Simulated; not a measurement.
`PN1C[SiH2]1` and `BN1C[SiH2]1` differ in one atom or group.

PBE0-D4/def2-TZVP geometries, multiplicity 1. Each molecule was computed in one conformer, which needn't be the lowest.

| property | `PN1C[SiH2]1` |
| --- | --- |
| HOMO energy (ωB97M-V/def2-TZVPP) / eV | -9.12 |
| size of the dipole moment (ωB97M-V/def2-TZVPP) / D | 1.53 |
| HOMO–LUMO gap (PBE/def2-TZVPP) / eV | 4.51 |
| HOMO–LUMO gap (PBE0/def2-TZVPP) / eV | 6.52 |
| size of the dipole moment (PBE/def2-TZVPP) / D | 1.48 |
| ideal-gas entropy at 298 K and 1 bar (rigid rotor, harmonic PBE0-D4/def2-TZVP) / J/(mol·K) | 319 |

**Question.** What does the change do to each property? (Estimate.)

**Answer.** Computed: 
| property | `BN1C[SiH2]1` | shift |
| --- | --- | --- |
| HOMO energy (ωB97M-V/def2-TZVPP) / eV | -10.33 | -1.21 |
| size of the dipole moment (ωB97M-V/def2-TZVPP) / D | 2.27 | 0.74 |
| HOMO–LUMO gap (PBE/def2-TZVPP) / eV | 5.52 | 1.01 |
| HOMO–LUMO gap (PBE0/def2-TZVPP) / eV | 7.62 | 1.10 |
| size of the dipole moment (PBE/def2-TZVPP) / D | 2.22 | 0.74 |
| ideal-gas entropy at 298 K and 1 bar (rigid rotor, harmonic PBE0-D4/def2-TZVP) / J/(mol·K) | 300 | -19 |

Dipoles are sizes alone; their direction can turn.

Positive LUMOs are unbound, so they and the gaps depend on the basis.

Wall-clock times of runs on species here (10 atoms): PBE0-D4/def2-TZVPP single point (2 runs), 3.1 to 4.3 s each; PBE0-D4/def2-TZVP vibrational analysis (2 runs), 1.9 to 3.1 min each. They ran on 2 threads of AMD EPYC 7B13 or Arm Neoverse V1. The hosts were shared, so the times are rough. The program was a development build.
